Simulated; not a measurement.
`[CH3][Ge]([OH])([OH])[Cl]` + `NB(S)Cl` → `[OH][Ge]([OH])([Cl])[Cl]` + `CB(N)S`  (redistribution)

Program: an electronic-structure code. Geometries: PBE0-D4/def2-TZVP. ΔE: electronic, gas phase. CCSD(T)/CBS is the MP2 limit (def2-TZVPP, def2-QZVPP) plus CCSD(T) − MP2 in def2-TZVPP, frozen cores. This one scheme is used for every species. Functionals use def2-TZVPP. B3LYP here is the variant with VWN-RPA as its local correlation; programs differ in this. For Ge outer-core shells are correlated without core-valence functions, which leaves a few kJ/mol of doubt a bond. Scalar relativity is left out up to krypton. One conformer a species, not always the lowest.

```csv
level,ΔE (kJ/mol)
LDA (SPW92),17.6
BLYP-D4,14.2
B3LYP-D4,13.3
BHLYP-D4,11.0
BLYP,14.6
r2SCAN,13.6
LC-ωPBE,15.8
HF/def2-SVP,12.9
```

**Question.** What does CCSD(T)/CBS give? (An estimate is asked.)

**Answer.** Computed: +18.2 kJ/mol. The listed levels differ from it by -0.6, -4.0, -4.9, -7.2, -3.6, -4.6, -2.4, -5.3 kJ/mol.

Largest T1 diagnostic among the species: 0.011.

Leaving LDA and LC-ωPBE aside and taking each functional with its dispersion term where it has one, the values, not all of them listed here, spread over 5.7 kJ/mol, from B97M-V to PBE-D4. At CCSD(T), def2-SVP lies −3.4 kJ/mol from the extrapolated value and def2-TZVPP −2.6 kJ/mol.

CCSD(T)/CBS has its own doubt, a few kJ/mol and more with outer-core shells, so smaller differences from it don't rank the levels.

Wall times of runs on species here (7 to 10 atoms): BLYP-D4/def2-TZVPP single point (4 runs), 1.6 to 2.6 s each; PBE0-D4/def2-TZVPP single point (4 runs), 2.1 to 5.5 s each; MP2/def2-QZVPP single point (3 runs), 20 to 27 s each; PBE0-D4/def2-TZVP vibrational analysis (4 runs), 61 s to 3.1 min each. They ran on 2 to 4 threads of Arm Neoverse V1 (where recorded). Some hosts were shared, and the program was a development build.
